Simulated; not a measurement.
The numbers below are computed, except where a source is named.
Th40+, configuration [Kr] 4d10 4f4.

Code: a radial shooting solver on a logarithmic mesh with Libxc functionals. Model: scalar-relativistic Kohn-Sham, PBEsol, spin-polarised, spherical densities, finite nucleus; open shells are filled with parallel spins first (spin-orbit coupling, left out, can overturn this in heavy ions); Fermi nuclear charge, rms radius 5.7848 fm.

Energy parts (hartree):
| part | energy |
|---|---|
| total | -25487.8413 |
| kinetic | 29818.8792 |
| electron-nucleus | -61245.6889 |
| Hartree | 6319.9908 |
| exchange-correlation | -381.0224 |

Orbitals (lengths in bohr, moments of r in powers of bohr; r(max) is where P^2 peaks; r(90%) holds 90 % of the orbital's charge):
| orbital | occ. | eigenvalue (hartree) | r(max) | r(90%) |
|---|---|---|---|---|
| 1s down | 1 | -4097.382 | 0.008456 | 0.0261 |
| 1s up | 1 | -4097.381 | 0.008456 | 0.0261 |
| 2s up | 1 | -808.3116 | 0.04997 | 0.0925 |
| 2s down | 1 | -808.3005 | 0.04997 | 0.0925 |
| 2p up | 3 | -686.6968 | 0.04243 | 0.0897 |
| 2p down | 3 | -686.6872 | 0.04243 | 0.0897 |
| 3s up | 1 | -246.5203 | 0.1411 | 0.223 |
| 3s down | 1 | -246.2808 | 0.1410 | 0.223 |
| 3p up | 3 | -212.4515 | 0.1431 | 0.233 |
| 3p down | 3 | -212.2008 | 0.1431 | 0.232 |
| 3d up | 5 | -182.0280 | 0.1168 | 0.218 |
| 3d down | 5 | -181.8337 | 0.1168 | 0.218 |
| 4s up | 1 | -101.0970 | 0.3073 | 0.451 |
| 4s down | 1 | -100.7698 | 0.3074 | 0.451 |
| 4p up | 3 | -89.20922 | 0.3241 | 0.480 |
| 4p down | 3 | -88.90530 | 0.3243 | 0.480 |
| 4d up | 5 | -77.34602 | 0.3219 | 0.494 |
| 4d down | 5 | -77.04212 | 0.3222 | 0.494 |
| 4f up | 4 | -65.64337 | 0.2696 | 0.474 |
| 4f down | 0 | -65.28241 | 0.2701 | 0.475 |

The highest occupied level is 4f up at -1786.2 eV. Spin moment in Bohr magnetons: 4.

Cost: the calculation behind this took 0.19 s of wall time on one thread (processor not recorded).
